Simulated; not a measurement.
Ionisation ladder of californium, from Cf22+ to Cf43+. Each ion is in the ground configuration listed by NIST, and IE = E(next ion) - E(this ion). Method: non-relativistic Kohn-Sham, TPSS, spin-polarised, spherical densities, point nucleus; open shells are filled with parallel spins first (spin-orbit coupling, left out, can overturn this in heavy ions); meta-GGA in the generalised Kohn-Sham scheme; relativity is left out, which matters for an element this heavy; computed with a radial shooting solver on a logarithmic mesh with Libxc functionals.

species           configuration  E (hartree)  IE, Delta-SCF (eV)  <r> HOMO (bohr)  IE, NIST (eV)    kind  error (eV)
Cf22+             [Xe] 4f14 5d8  -29655.7563              606.61            0.706            597  theory        +9.6
Cf23+             [Xe] 4f14 5d7  -29633.4637              637.56            0.700            630  theory        +7.6
Cf24+             [Xe] 4f14 5d6  -29610.0338              668.71            0.694            662  theory        +6.7
Cf25+             [Xe] 4f14 5d5  -29585.4592              709.15            0.688            695  theory       +14.1
Cf26+             [Xe] 4f14 5d4  -29559.3986              741.64            0.682            744  theory        -2.4
Cf27+             [Xe] 4f14 5d3  -29532.1438              774.38            0.677            778  theory        -3.6
Cf28+             [Xe] 4f14 5d2  -29503.6860              807.32            0.672            814  theory        -6.7
Cf29+             [Xe] 4f14 5d1  -29474.0177              840.42            0.666            847  theory        -6.6
Cf30+                 [Xe] 4f14  -29443.1329              989.12            0.639           1010  theory       -20.9
Cf31+    [Kr] 4d10 4f14 5s2 5p5  -29406.7833              1023.2            0.635           1050  theory       -26.8
Cf32+    [Kr] 4d10 4f14 5s2 5p4  -29369.1797              1056.9            0.631           1090  theory       -33.1
Cf33+    [Kr] 4d10 4f14 5s2 5p3  -29330.3396              1101.0            0.627           1120  theory       -19.0
Cf34+    [Kr] 4d10 4f14 5s2 5p2  -29289.8769              1136.0            0.623           1250  theory      -114.0
Cf35+    [Kr] 4d10 4f14 5s2 5p1  -29248.1283              1170.5            0.620           1300  theory      -129.5
Cf36+        [Kr] 4d10 4f14 5s2  -29205.1123              1270.1            0.607           1420  theory      -149.9
Cf37+        [Kr] 4d10 4f14 5s1  -29158.4379              1309.3            0.604           1470  theory      -160.7
Cf38+            [Kr] 4d10 4f14  -29110.3213              1776.0            0.299           1620  theory      +156.0
Cf39+            [Kr] 4d10 4f13  -29045.0535              1847.8            0.296           1700  theory      +147.8
Cf40+            [Kr] 4d10 4f12  -28977.1483              1920.5            0.294           1790  theory      +130.5
Cf41+            [Kr] 4d10 4f11  -28906.5718              1994.1            0.291           1880  theory      +114.1
Cf42+            [Kr] 4d10 4f10  -28833.2911              2068.5            0.289           1960  theory      +108.5
Cf43+             [Kr] 4d10 4f9  -28757.2742              2143.8            0.286           2050  theory       +93.8

Reference values: NIST Atomic Spectra Database (exp. = measured, semi-emp. = semi-empirical, theory = theoretical value adopted there). The ionisation energy per charge of the ion left behind rises most, in proportion, at Cf38+ ([Kr] 4d10 4f14), from 34.456 to 45.539 eV. Relativity is left out here, which matters for elements this heavy. Open shells are spherical and high-spin; term and fine-structure splittings are not resolved.

Cost: 23 timed runs behind this needed 0.14 to 0.21 s of wall time each (median 0.18 s), on one thread (processor not recorded).
